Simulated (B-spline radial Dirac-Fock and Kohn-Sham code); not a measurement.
**How the binding energies of Lr⁹⁷⁺ add up**

System: Lr⁹⁷⁺ in the configuration [He] 2s2 2p2; nuclear rms radius 5.9465 fm (A = 266).

Model: ΔSCF Dirac-Fock with Breit, self-energy and vacuum polarisation, finite nucleus, configuration average. Program: an atomic code on a B-spline grid. Correlation energy is missing from these numbers. Energies are counted from the vacuum level.

All terms are in eV, carry their sign (relaxation lowers the binding energy) and add up to the binding energy; ⟨r⟩ is the mean radius of the orbital in the initial state.

| subshell | −ε (Koopmans) | relaxation | Breit | self-energy | vacuum polarisation | binding energy | ⟨r⟩ (bohr) |
| --- | --- | --- | --- | --- | --- | --- | --- |
| 1s | 167920.9 | -16.53 | -589.32 | -557.43 | 166.69 | 166924.3 | 0.011 |
| 2s | 42296.2 | -1.59 | -73.58 | -105.53 | 30.99 | 42146.5 | 0.046 |
| 2p | 36967.9 | -1.59 | -67.33 | -14.60 | 1.83 | 36886.2 | 0.047 |

For the deepest level, K (1s), the Breit terms make up -0.353 % of the binding energy, QED -0.234 % and orbital relaxation -0.010 %.

Going to the tabulated ground configuration of the next ion removes an electron from L2,3 (2p), computed at 36886.2 eV. NIST lists 41600 ± 400 eV as the ionisation energy of this species (theoretical), +4713.82 eV from the computed value. Where a p, d or f shell is open in either ion the computed value averages over both j values and all terms, while the table refers to the lowest levels; that difference holds spin-orbit splitting (largest in heavy or highly charged ions), term energies where several electrons share open shells, and correlation, and it can reach 10 % or more.
